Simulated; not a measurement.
Values are calculated unless marked as measured or tabulated.
The iron ion Fe4+, configuration [Ne] 3s1 3p6 3d4 4f1 (not the ground configuration). Level of theory: non-relativistic Kohn-Sham, BP86, spin-unpolarised, spherical densities, point nucleus (a radial shooting solver on a logarithmic mesh with Libxc functionals).

X-ray form factor f0, the Fourier transform of the density (f0(0) = 22):

| sin(theta)/lambda (1/angstrom) | f0 (electrons) |
|---|---|
| 0.05 | 21.610 |
| 0.1 | 20.677 |
| 0.15 | 19.577 |
| 0.2 | 18.453 |
| 0.25 | 17.281 |
| 0.3 | 16.056 |
| 0.4 | 13.616 |
| 0.5 | 11.483 |
| 0.6 | 9.809 |
| 0.8 | 7.689 |
| 1 | 6.536 |
| 1.25 | 5.545 |
| 1.5 | 4.660 |
| 2 | 3.145 |

The calculation behind this took 0.12 s of wall time on one thread (processor not recorded).
